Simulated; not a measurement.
`FCO[SiH2]BCl` and `O[SiH2]OCF` differ in one atom or group.

PBE0-D4/def2-TZVP geometries, multiplicity 1. Each molecule was computed in one conformer, which needn't be the lowest.

```tsv
property	`FCO[SiH2]BCl`
size of the dipole moment (B3LYP/def2-TZVPP) / D	1.13
HOMO–LUMO gap (ωB97M-V/def2-TZVPP) / eV	9.77
size of the dipole moment (ωB97M-V/def2-TZVPP) / D	1.13
size of the dipole moment (PBE/def2-TZVPP) / D	1.00
LUMO energy (ωB97M-V/def2-TZVPP) / eV	-0.24
HOMO–LUMO gap (PBE0/def2-TZVPP) / eV	5.57
```

(1) Give the same properties after the change, and the shifts. (Best estimate.)

Answers

(1) The program gave:
```json
{"property": "size of the dipole moment (B3LYP/def2-TZVPP) / D", "`O[SiH2]OCF`": "2.47", "shift": "1.34"}
{"property": "HOMO–LUMO gap (ωB97M-V/def2-TZVPP) / eV", "`O[SiH2]OCF`": "13.12", "shift": "3.35"}
{"property": "size of the dipole moment (ωB97M-V/def2-TZVPP) / D", "`O[SiH2]OCF`": "2.48", "shift": "1.35"}
{"property": "size of the dipole moment (PBE/def2-TZVPP) / D", "`O[SiH2]OCF`": "2.37", "shift": "1.37"}
{"property": "LUMO energy (ωB97M-V/def2-TZVPP) / eV", "`O[SiH2]OCF`": "1.86", "shift": "2.10"}
{"property": "HOMO–LUMO gap (PBE0/def2-TZVPP) / eV", "`O[SiH2]OCF`": "9.20", "shift": "3.63"}
```

With PBE0 the HOMO falls by 1.04 eV and the LUMO rises by 2.59 eV, so the gap widens by about 3.63 eV. PBE moves the HOMO by -0.70 eV and ωB97M-V by -1.25 eV. Dipoles are sizes alone; their direction can turn.

B3LYP here is the variant with VWN-RPA as its local correlation; programs differ in this.

Positive LUMOs are unbound, so they and the gaps depend on the basis.

Wall times of runs on species here (10 to 11 atoms): PBE0-D4/def2-TZVPP single point (2 runs), 3.8 to 3.9 s each; wB97M-V/def2-TZVPP single point (2 runs), 12 to 15 s each; PBE0-D4/def2-TZVP relaxation (2 runs), 2.8 to 4.4 min each. They ran on 4 threads of Arm Neoverse N1 or Intel Xeon Platinum 8259CL. The hosts were shared, and the program was a development build.
